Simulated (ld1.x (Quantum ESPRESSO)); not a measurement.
**Building the PAW potential for molybdenum (Mo) (PBEsol, non-relativistic).**

molybdenum (Mo), PAW, made with ld1.x (Quantum ESPRESSO) 7.5 (PBEsol, non-relativistic). Core [Ar] 3d10, reference 4s2 4p6 4d3 5s0 5p0 (charge +3). Waves: 4s (bound): rcut 1.45, rcutus 1.75 bohr; 5s (bound, empty): rcut 1.45, rcutus 1.75 bohr; 4p (bound): rcut 1.90, rcutus 2.25 bohr; 5p (bound, empty): rcut 1.90, rcutus 2.25 bohr; 4d (bound): rcut 1.75, rcutus 2.15 bohr; 4d channel at -1.8 Ry: rcut 1.75, rcutus 2.15 bohr. Local part: all-electron potential smoothed inside 1.80 bohr (lloc = -1). Core correction: Bessel-smoothed model core inside 1.10 bohr. Augmentation charge: BESSEL, radius 1.50 bohr.

All-electron outer shells of the reference configuration (PBEsol, non-relativistic, ld1.x):

| shell | level (eV) | outermost node (bohr) | outermost maximum (bohr) |
| --- | --- | --- | --- |
| 3d | -257.35 | – | 0.32 |
| 4s | -92.70 | 0.53 | 1.01 |
| 4p | -69.30 | 0.53 | 1.08 |
| 4d | -33.30 | 0.52 | 1.30 |
| 5s | -25.88 | 1.33 | 2.52 |
| 5p | -20.31 | 1.47 | 2.89 |

Question: Is the overlap operator S = 1 + Σ q|β⟩⟨β| positive definite (Bessel basis up to 400 Ry)?

Answer: No: its lowest eigenvalue is -0.207, in the s channel, so the generalised eigenproblem breaks down once the basis is large enough.

Question: Tests: 4s2 4p6 4d5 5s1 5p0; 4s2 4p6 4d5 5s0 5p0; 4s2 4p6 4d4 5s0 5p0; 4s2 4p6 4d6 5s0 5p0; 4s2 4p6 4d4 5s1 5p0; 4s1 4p6 4d5 5s1 5p0; 4s2 4p6 4d5.5 5s0.5 5p0. Which has the largest error in its energy relative to the reference configuration, and how large is it?

Answer: 4s2 4p6 4d5 5s1 5p0, with -3.7 meV (all-electron minus pseudo) on -49.27 eV.

The ghost test of this file was not conclusive. Its overlap operator is not positive definite in a basis up to 400 Ry (lowest eigenvalue s -0.21), so the file is unfit for use: the generalised eigenproblem breaks down once the basis is large enough, and its test numbers describe a broken file.

Time and hardware: the run behind this took 1.8 s of wall time on one thread (processor not recorded).
